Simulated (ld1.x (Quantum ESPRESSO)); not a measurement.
## europium: TM pseudisation with LDA (PZ), scalar-relativistic reference atom.

The input file (ld1.x (Quantum ESPRESSO) 7.5):

```
&input
   title='Eu', zed=63., rel=1, dft='PZ', iswitch=3,
   config='[Xe] 4f7 5d0.5 6s1.5 6p0',
   nld=4, rlderiv=4.45, eminld=-2.0, emaxld=5.0, deld=0.02
 /
 &inputp
   pseudotype=2, tm=.true., lloc=-1, rcloc=1.80,
   nlcc=.false.,
   file_pseudopw='Eu.UPF', file_wfcaegen='ae.wfc', file_wfcncgen='nc.wfc', file_beta='beta', file_chi='chi'
 /
4
6S  1  0   1.50   0.00  3.55  3.55  0.0
6P  2  1   0.00   0.00  3.50  3.50  0.0
5D  3  2   0.50   0.00  4.10  4.10  0.0
4F  4  3   7.00   0.00  0.90  0.90  0.0
 &test
   configts(1)='4f7 5d0.5 6s1.5 6p0'
 /
```

Command:

```bash
ld1.x < Eu.in > Eu.out
```

Resulting log (shortened: banner, matrices, multipoles, cross overlaps and the repeated all-electron block are left out):

```
Program LD1 v.7.5
     --------------------------- All-electron run ----------------------------

     Eu
     scalar relativistic calculation

     atomic number is 63.00
     dft =PZ   lsd =0 sic =0 latt =0  beta=0.20 tr2=1.0E-14
     Exchange-correlation= PZ
                           (   1   1   0   0   0   0   0)
     mesh =1261 r(mesh) = 100.16965 a.u. xmin = -7.00 dx = 0.01250
     1 Ry =  13.60569312 eV, c = 137.03599908

     n l     nl                  e(Ry)          e(Ha)          e(eV)
     1 0     1S 1( 2.00)     -3551.7932     -1775.8966    -48324.6082
     2 0     2S 1( 2.00)      -583.2953      -291.6477     -7936.1372
     2 1     2P 1( 6.00)      -519.9154      -259.9577     -7073.8089
     3 0     3S 1( 2.00)      -128.2873       -64.1436     -1745.4370
     3 1     3P 1( 6.00)      -108.5634       -54.2817     -1477.0805
     4 0     4S 1( 2.00)       -25.3974       -12.6987      -345.5497
     4 1     4P 1( 6.00)       -18.9049        -9.4525      -257.2145
     3 2     3D 1(10.00)       -82.1362       -41.0681     -1117.5200
     5 0     5S 1( 2.00)        -3.2471        -1.6236       -44.1793
     5 1     5P 1( 6.00)        -1.7123        -0.8561       -23.2970
     4 2     4D 1(10.00)        -9.8593        -4.9297      -134.1430
     4 3     4F 1( 7.00)        -0.1730        -0.0865        -2.3531
     5 2     5D 1( 0.50)        -0.1034        -0.0517        -1.4069
     6 0     6S 1( 1.50)        -0.2633        -0.1317        -3.5828
     6 1     6P 1( 0.00)        -0.0858        -0.0429        -1.1680

     final scf error:  1.6E-15 reached in  36 iterations

     Etot =  -21673.287421 Ry,  -10836.643710 Ha, -294880.097611 eV

     Ekin =   23215.474928 Ry,   11607.737464 Ha,  315862.627580 eV
     Encl =  -52845.973347 Ry,  -26422.986674 Ha, -719006.096149 eV
     Eh   =    8426.452081 Ry,    4213.226040 Ha,  114647.721129 eV
     Exc  =    -469.241083 Ry,    -234.620541 Ha,   -6384.350172 eV

     normalization and overlap integrals

     s(1S/1S) =  1.000000  <r> =   0.0223  <r2> =    0.0007  r(max) =   0.0142
     s(2S/2S) =  1.000000  <r> =   0.0952  <r2> =    0.0107  r(max) =   0.0806
     s(2P/2P) =  1.000000  <r> =   0.0839  <r2> =    0.0086  r(max) =   0.0652
     s(3S/3S) =  1.000000  <r> =   0.2498  <r2> =    0.0713  r(max) =   0.2304
     s(3P/3P) =  1.000000  <r> =   0.2482  <r2> =    0.0714  r(max) =   0.2247
     s(4S/4S) =  1.000000  <r> =   0.5663  <r2> =    0.3621  r(max) =   0.5256
     s(4P/4P) =  1.000000  <r> =   0.5997  <r2> =    0.4092  r(max) =   0.5526
     s(3D/3D) =  1.000000  <r> =   0.2260  <r2> =    0.0601  r(max) =   0.1839
     s(5S/5S) =  1.000000  <r> =   1.3807  <r2> =    2.1486  r(max) =   1.2298
     s(5P/5P) =  1.000000  <r> =   1.6361  <r2> =    3.0544  r(max) =   1.4111
     s(4D/4D) =  1.000000  <r> =   0.6544  <r2> =    0.4973  r(max) =   0.5737
     s(4F/4F) =  1.000001  <r> =   0.9822  <r2> =    1.3732  r(max) =   0.5882
     s(5D/5D) =  1.000000  <r> =   3.4911  <r2> =   15.5772  r(max) =   2.2130
     s(6S/6S) =  1.000000  <r> =   4.2784  <r2> =   20.8685  r(max) =   3.6034
     s(6P/6P) =  1.000000  <r> =   6.1072  <r2> =   42.9998  r(max) =   5.0499

     ------------------------ End of All-electron run ------------------------

     --------------------- Generating NC pseudopotential ---------------------

      Generating local potential from pseudized AE potential:
      Matching radius rcloc =   1.8000

      Local pseudo, rcloc= 1.789 Estimated cut-off energy=     7.80 Ry

      Wfc   6S  rcut= 3.514  Using Troullier-Martins method

      Wfc   6P  rcut= 3.514  Using Troullier-Martins method

      Wfc   5D  rcut= 4.083  Using Troullier-Martins method

      Wfc   4F  rcut= 0.911  Using Troullier-Martins method

     ------------------- End of pseudopotential generation -------------------

     Computing logarithmic derivative in   4.42883
     Computing logarithmic derivative in   4.42883
     Computing the partial wave expansion
     R is outside the sphere for l=    0 j= 0.00
     R is outside the sphere for l=    1 j= 0.00
     R is outside the sphere for l=    2 j= 0.00
     R is outside the sphere for l=    3 j= 0.00

     ---------------------- Testing the pseudopotential ----------------------

     Eu
     scalar relativistic calculation

     atomic number is 63.00   valence charge is  9.00
     dft =PZ   lsd =0 sic =0 latt =0  beta=0.20 tr2=1.0E-14
     mesh =1261 r(mesh) = 100.16965 xmin = -7.00 dx = 0.01250

     n l     nl             e AE (Ry)        e PS (Ry)    De AE-PS (Ry)
     4 3     4F   1( 7.00)       -0.17295       -0.17275       -0.00020
     3 2     5D   1( 0.50)       -0.10340       -0.10340       -0.00000
     1 0     6S   1( 1.50)       -0.26333       -0.26333        0.00000
     2 1     6P   1( 0.00)       -0.08584       -0.08584       -0.00000

     eps = 1.1E-15  iter =  9

     Etot =  -21673.287421 Ry,  -10836.643710 Ha, -294880.097611 eV
     Etotps =   -54.669918 Ry,     -27.334959 Ha,    -743.822127 eV

     Ekin =     218.310438 Ry,     109.155219 Ha,    2970.264825 eV
     Encl =    -171.460123 Ry,     -85.730061 Ha,   -2332.833816 eV
     Ehrt =      56.314904 Ry,      28.157452 Ha,     766.203304 eV
     Ecxc =     -10.543199 Ry,      -5.271600 Ha,    -143.447537 eV
     Epseu=    -147.291938 Ry,     -73.645969 Ha,   -2004.008904 eV

     ---------------------- End of pseudopotential test ----------------------
```

Note: ghost states, extra bound levels that the all-electron valence spectrum of the same l lacks: s at -91.1 eV, p at -28.7 eV. A true bound ghost makes a file unfit for plane-wave use.

Generation and configuration tests took about 4.1 s on one core of a shared server CPU.
